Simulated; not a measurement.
The gradient vanishes at this geometry of Ga2H2O.

```xyz
5

Ga     0.8083     1.0435    -0.0519
Ga     1.2840    -1.7164    -0.1962
O     -0.3765    -0.6470     0.0181
H     -0.3950     2.1353     0.1155
H     -1.3207    -0.8154     0.1146
```
Charge 0, spin multiplicity 1.

**Question.** Is this stationary point a minimum or a saddle point for B3LYP (VWN5)/def2-TZVP, restricted? Give the evidence from the Hessian.

**Answer.** Minimum. Harmonic wavenumbers (cm⁻¹): 120, 217, 266, 413, 416, 526, 689, 1690, 3789. Another start of this set ends 17.9 kcal/mol lower at this level ([Ga][O][GaH2]; C2v).
